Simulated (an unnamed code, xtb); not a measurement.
## Relative energy of two structures of C2H5KOSn

Structure X is a singlet given by its coordinates and structure Y is a singlet given by its coordinates. Both are isolated molecules in the gas phase, relaxed with B3LYP-D3(BJ)/def2-SVP.

X (Å):

```yaml
atoms:
  - { symbol: C, position_ang: [0.0476, 2.5643, -1.2994] }
  - { symbol: C, position_ang: [1.0369, 2.3493, -0.1451] }
  - { symbol: K, position_ang: [-0.7978, 0.8507, 2.7347] }
  - { symbol: O, position_ang: [0.2781, 2.0260, 1.0104] }
  - { symbol: Sn, position_ang: [-1.5600, 3.0249, 0.2155] }
  - { symbol: H, position_ang: [-0.9912, 4.7058, 0.5079] }
  - { symbol: H, position_ang: [-0.1842, 1.6323, -1.8400] }
  - { symbol: H, position_ang: [0.3393, 3.3428, -2.0194] }
  - { symbol: H, position_ang: [1.7861, 1.5509, -0.3441] }
  - { symbol: H, position_ang: [1.6133, 3.2853, 0.0187] }
```

Close contacts (Å): C1–C2 1.54, C1–Sn5 2.26, C2–O4 1.42, K3–O4 2.35, K3–Sn5 3.41, O4–Sn5 2.24, C1–H7 1.10, C1–H8 1.10, C2–H9 1.11, C2–H10 1.11, Sn5–H6 1.80.

Y (Å):

```xyz
10

C     0.6438    3.5860   -0.0361
C     0.5403    2.2252    0.6245
K    -2.3172    2.2760   -1.0430
O    -0.7398    1.6974    0.7310
Sn    0.5205    0.2474   -0.4461
H     0.0853    4.3576    0.5393
H     0.2582    3.5850   -1.0723
H     1.6924    3.9190   -0.0978
H     1.1062    2.1985    1.5765
H    -0.1670    1.1156   -1.9704
```

Close contacts (Å): C1–C2 1.52, C1–K3 3.39, C2–O4 1.39, C2–Sn5 2.25, K3–O4 2.44, K3–Sn5 3.54, O4–Sn5 2.25, C1–H6 1.11, C1–H7 1.11, C1–H8 1.10, C2–H9 1.11, K3–H10 2.61, Sn5–H10 1.88.

Energies in hartree; the thermal terms are from B3LYP-D3(BJ)/def2-SVP harmonic frequencies (ideal gas, rigid rotor, one conformer each, 298.15 K, 1 atm) and include the zero-point energy:

```
                              X           Y
E, CCSD(T)/def2-SVP  −966.515235  −966.511092
    E, MP2/def2-SVP  −966.450722  −966.445986
  E, MP2/def2-TZVPP  −967.161843  −967.159840
  zero-point energy     0.063819     0.062606
       H(298 K) − E     0.071810     0.070839
       G(298 K) − E     0.030274     0.028995
```

Question: Correct the CCSD(T) difference for the basis set by the MP2 change, then work out ΔE, ΔE₀, ΔH and ΔG for X → Y in kJ/mol (1 Eh = 2625.50 kJ/mol) and the equilibrium ratio [Y]/[X].

Answer: 1. Differences Y − X: CCSD(T) +0.004143, MP2 in the small set +0.004736, MP2 in the large set +0.002003 Eh.
2. ΔE = +0.004143 + (+0.002003 − (+0.004736)) = +0.001410 Eh = +3.70 kJ/mol.
3. ΔE₀ = ΔE + ΔZPE = +0.001410 + (−0.001213) Eh = +0.52 kJ/mol.
4. ΔH = ΔE + (−0.000971) Eh = +1.15 kJ/mol.
5. ΔG = ΔE + (−0.001279) Eh = +0.34 kJ/mol, so ΔS = (ΔH − ΔG)/T = +2.7 J/(mol K).
6. kT = 0.9442 mEh, so K = [Y]/[X] = exp(−ΔG/kT) = exp(−0.14) ≈ 0.87.

The two are too close for this level to say which is favoured. An error of 4 kJ/mol in ΔG would change K by a factor of 5. Mirror images and further conformers aren't counted.

Other levels gave ΔE = +2.5 (B3LYP-D3(BJ)/def2-SVP); +41.2 (HF/def2-SVP); +12.4 (MP2/def2-SVP); +10.9 (CCSD(T)/def2-SVP) kJ/mol. The correlated steps freeze 12 core orbitals; the filled d shell of Sn is correlated; the last core shell of K is correlated, in a basis made for valence electrons. Atoms past krypton carry core potentials in the def2 sets, without spin–orbit terms. Programs: unnamed code.

Hardware: 14 runs behind this (inputs of 10 atoms), on 2 threads of Arm Neoverse V1. The unnamed code was a development build.
